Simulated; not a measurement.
Question: The mean radii <r> (bohr) of the occupied orbitals of an atom or ion are listed with their occupations. Calculated with a radial shooting solver on a logarithmic mesh with Libxc functionals: scalar-relativistic Kohn-Sham, LB94 model potential, spin-unpolarised, spherical densities, finite nucleus; Fermi nuclear charge, rms radius of each element as measured or else 0.836 A^(1/3) + 0.57 fm.

orbital  occ.      <r>
1s          2  0.01527
2s          2  0.06421
2p          6  0.05872
3s          2   0.1657
3p          6   0.1682
3d         10   0.1525
4s          2   0.3636
4p          6   0.3886
4d         10   0.4062
4f         14   0.4158
5s          2   0.7839
5p          6   0.8904
5d         10    1.102
6s          2    1.751

Name the element and its charge.

Answer: Z = 85, astatine, charge +5: At5+ in [Hg]. The 1s radius gives Z: for a bare nucleus <r> = (2 gamma + 1)/(2Z) with gamma = sqrt(1 - (Z/c)^2), 0.01511 bohr for Z = 85, and screening makes it slightly larger (0.01527 here). The occupations add up to 80, and the charge is Z minus that.

Cost: the run behind this needed 1.6 s on one thread (processor not recorded).
